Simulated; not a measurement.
Computed with an electronic-structure code on PBE0-D4/def2-TZVP structures; ΔE is electronic, products minus reactants. CCSD(T)/CBS adds triple-zeta CCSD(T) − MP2 to the extrapolated MP2 energy (def2 sets, frozen cores). DFT in def2-TZVPP. Elements past krypton have def2 core potentials. For Te outer-core shells are correlated without core-valence functions, which leaves a few kJ/mol of doubt a bond. One conformer a species, not always the lowest.

Consider the ligand exchange at the Al–C bond: `C=C[CH2][AlH][CH3]` + `[SiH3][TeH]` → `[CH3][AlH][Te][SiH3]` + propene.

```csv
level,ΔE (kJ/mol)
PBE-D4,-109.1
B2PLYP,-124.3
PBE0,-115.2
SCS-MP2/def2-TZVPP,-129.0
```

Problem. What does CCSD(T)/CBS give? (Best estimate.)

Solution. The calculation gave: -127.6 kJ/mol. The listed levels differ from it by 18.5, 3.3, 12.4, -1.4 kJ/mol.

Largest T1 diagnostic among the species: 0.012.

In def2-TZVPP, CCSD(T) changes the Hartree–Fock value by +29.1 kJ/mol (the triples alone add +4.4 kJ/mol) and MP2 changes it by +27.7 kJ/mol. From PBE to PBE0 (25 % exact exchange), in def2-TZVPP and without D4, ΔE moves by −6.4 kJ/mol.

CCSD(T)/CBS has its own doubt, a few kJ/mol and more with outer-core shells, so smaller differences from it don't rank the levels.

Wall times of runs on species here (6 to 14 atoms): PBE-D4/def2-TZVPP single point (4 runs), 1.1 to 3.3 s each; CCSD(T)/def2-TZVPP single point (4 runs), 11 s to 4.3 min each. They ran on 2 to 4 threads of Arm Neoverse V1 or Intel Xeon Platinum 8488C (where recorded). Some hosts were shared, so the times are rough. The program was a development build.
